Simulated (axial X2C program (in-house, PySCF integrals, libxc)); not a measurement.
## Spin–orbit effects along a row: molecules with F, HF

All values come from calculations with an in-house relativistic program for diatomic molecules, spin-free (one-electron X2C) or two-component (2c: spin–orbit coupling with atomic mean-field Coulomb and Gaunt terms, which also bring small scalar terms), in Dyall basis sets with cores contracted in-house; open shells are unrestricted.

Basis sets: At dyall-cv3z, Au dyall-cv3z, F dyall-av3z, Hf dyall-cv3z, Nd dyall-cv3z, Pb dyall-cv3z, W dyall-cv3z.

```json
{"molecule": "NdF", "spin-free state": "M_S = 5/2, Λ = 3", "Re (Å)": "2.143", "ωe (cm⁻¹)": "470.9", "De (eV)": "3.97", "2c state": "Ω = 5/2", "Re 2c (Å)": "2.141", "ωe 2c (cm⁻¹)": "470.8", "De 2c (eV)": "n/a"}
{"molecule": "HfF", "spin-free state": "M_S = 1/2, Λ = 2", "Re (Å)": "1.886", "ωe (cm⁻¹)": "648.6", "De (eV)": "5.09", "2c state": "Ω = 3/2", "Re 2c (Å)": "1.890", "ωe 2c (cm⁻¹)": "645.1", "De 2c (eV)": "n/a"}
{"molecule": "WF", "spin-free state": "M_S = 5/2, Λ = 0", "Re (Å)": "1.912", "ωe (cm⁻¹)": "626.6", "De (eV)": "n/a", "2c state": "Ω = 5/2", "Re 2c (Å)": "1.911", "ωe 2c (cm⁻¹)": "626.3", "De 2c (eV)": "n/a"}
{"molecule": "AuF", "spin-free state": "M_S = 0, Λ = 0", "Re (Å)": "1.973", "ωe (cm⁻¹)": "521.1", "De (eV)": "1.12", "2c state": "Ω = 0", "Re 2c (Å)": "1.966", "ωe 2c (cm⁻¹)": "525.4", "De 2c (eV)": "1.14"}
{"molecule": "PbF", "spin-free state": "M_S = 1/2, Λ = 1", "Re (Å)": "2.037", "ωe (cm⁻¹)": "533.3", "De (eV)": "2.58", "2c state": "Ω = 1/2", "Re 2c (Å)": "2.052", "ωe 2c (cm⁻¹)": "510.4", "De 2c (eV)": "2.18"}
{"molecule": "AtF", "spin-free state": "M_S = 0, Λ = 0", "Re (Å)": "1.964", "ωe (cm⁻¹)": "642.5", "De (eV)": "0.78", "2c state": "Ω = 0", "Re 2c (Å)": "2.016", "ωe 2c (cm⁻¹)": "564.5", "De 2c (eV)": "0.49"}
```

(1) Work out the shifts from the spin-free to the two-component result.

Each entry is the lowest single determinant of a limited PBE0 search at one distance. De goes to single-determinant-based atoms at the same level (for ions the charge split of lowest energy) and is withheld (n/a) where an atom does not fit its ground term or J level. Main or longest-lived isotopes. One determinant is a doubtful description, or other states lie close, for NdF, HfF, WF; these need not be ground states, and all values refer to the states named. With several unpaired electrons the Ω given is that of one determinant, not necessarily of the lowest component. The lowest determinant changes configuration between the Hamiltonians for NdF, so two states are compared there.

Results:

(1) 

```csv
molecule,2c state,ΔRe (Å),Δωe (cm⁻¹),ΔDe (eV)
NdF,Ω = 5/2,other state,other state,n/a
HfF,Ω = 3/2,0.004,-3.5,n/a
WF,Ω = 5/2,-0.001,-0.3,n/a
AuF,Ω = 0,-0.007,4.3,0.02
PbF,Ω = 1/2,0.015,-22.9,-0.40
AtF,Ω = 0,0.052,-78.0,-0.29
```

Shifts of one unit in the last digit are rounding.

Cost: 12 timed runs behind this (inputs of 2 atoms) needed 3.1 to 38 s of wall time each (median 11 s), on 1 to 2 threads of various Arm Neoverse and Intel Xeon processors (where recorded). Some hosts were shared with other jobs, which can slow a run.
